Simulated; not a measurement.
Relaxation path of trichloroethylene (intended: SMILES ClC=C(Cl)Cl) (torsions set: Cl1-C2-C3-Cl4 = 90 deg). Level of theory: B3LYP (VWN5)-D3(BJ)/def2-TZVP, restricted.

SMILES: ClC(Cl)=CCl
```xyz
6

Cl     1.8985     0.9561     0.0029
C      0.6837    -0.2476    -0.0301
C     -0.6125     0.0491     0.0017
Cl    -1.5647     0.3224    -1.3937
Cl    -1.4460     0.1834     1.4972
H      1.0409    -1.2634    -0.0780
```
Charge 0, spin multiplicity 1.

Twisted by 90°, the C=C bond has diradical character, which a restricted (closed-shell) calculation describes poorly: the energy of the start is too high and is not the barrier to rotation.

Energy above the end point at the optimiser's evaluations (trial steps that it rejected included):

| evaluation | kcal/mol |
|---|---|
| 1 | 76.62 |
| 2 | 53.45 |
| 3 | 34.96 |
| 4 | 19.95 |
| 5 | 8.95 |
| 6 | 2.45 |
| 7 | 0.40 |
| 8 | 0.32 |
| 9 | 0.01 |
| 10 | 0.00 |
| 11 | 0.00 |

Distances along the way (Å):

```json
[
 {"evaluation": "1", "C3–Cl5": "1.72", "Cl1–C2": "1.71", "C3–Cl4": "1.71"},
 {"evaluation": "3", "C3–Cl5": "1.74", "Cl1–C2": "1.74", "C3–Cl4": "1.73"},
 {"evaluation": "5", "C3–Cl5": "1.75", "Cl1–C2": "1.76", "C3–Cl4": "1.73"},
 {"evaluation": "7", "C3–Cl5": "1.75", "Cl1–C2": "1.73", "C3–Cl4": "1.72"},
 {"evaluation": "9", "C3–Cl5": "1.73", "Cl1–C2": "1.72", "C3–Cl4": "1.72"},
 {"evaluation": "11", "C3–Cl5": "1.73", "Cl1–C2": "1.72", "C3–Cl4": "1.72"}
]
```

Outcome: the intended bonds are there; minimum (Cs).
